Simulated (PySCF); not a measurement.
C₂H₈Si (SMILES C[SiH2]C), singlet, geometry from GFN2-xTB. Base run: PySCF with MP2/6-31G**.

The PySCF input:
```python
from pyscf import gto, scf, mp

mol = gto.M(
    atom='''
Si    0.03546107   -0.43348006   -0.37037273
C     1.45753028    0.73873281    0.08712166
C    -1.52290395    0.06040205    0.59567275
H     0.40740896   -1.81447085   -0.03255476
H    -0.23071309   -0.34547884   -1.81294296
H     1.21576604    1.77029475   -0.15390745
H     2.36525377    0.48151727   -0.45044984
H     1.68282158    0.69510725    1.14919776
H    -2.35613024   -0.59304426    0.35515928
H    -1.82783780    1.07758693    0.36542227
H    -1.36078226    0.00239943    1.66852748
''',
    basis='6-31g**',
    verbose=4,
)

mf = scf.RHF(mol)
mf.kernel()

pt = mp.MP2(mf)
pt.kernel()
print('E(MP2) = %.10f' % pt.e_tot)
mf.analyze()
```

The base run was repeated with changes; each row names its change, and settings that it needs were set with it.

```
change                         ΔE vs base (eV)  SCF-reference <S^2>  SCF cycles  SCF-reference dipole (D)
-----------------------------  ---------------  -------------------  ----------  ------------------------
base                                      0.00                0.000           8                      0.51
reference = unrestricted                  0.00                0.000          10                      0.51
charge = 0; multiplicity = 3              9.01                2.060          12                      4.67
charge = 0; multiplicity = 5             17.60                6.013          15                      4.27
charge = -1; multiplicity = 2             3.96                0.757          11                         -
charge = 1; multiplicity = 4             19.86                3.780          13                         -
charge = 1; multiplicity = 2             10.91                0.793          13                         -
charge = 2; multiplicity = 1             29.18                0.000          10                         -
```

Open shells are given as the SCF converged; they aren't shown to be the lowest states, and a large step between rows can be another state.

All states are at the same geometry, so the differences are vertical. Another spin state of an ion may lie lower. Anions depend strongly on diffuse functions, and one that lies above the neutral species isn't bound at this level. A row whose <S^2> is well above S(S+1) is a mixture of spin states.
